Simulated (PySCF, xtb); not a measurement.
(E)-1,1-difluorobut-2-ene (C4H6F2), SMILES C/C=C/C(F)F.

GFN2-xTB run with xtb at its own geometry gives an orbital gap of 5.25 eV and a dipole moment of 3.34 D.

The structure is a stationary point at PBE0-D3(BJ)/def2-SVP. The values are those of a single conformer.

Q: What does r2SCAN/def2-TZVP (PySCF) give? (Estimate from the structure and the level; the computed values follow.)

A: gap 5.85 eV (levels -6.84 and -0.99 eV), dipole 2.39 D.
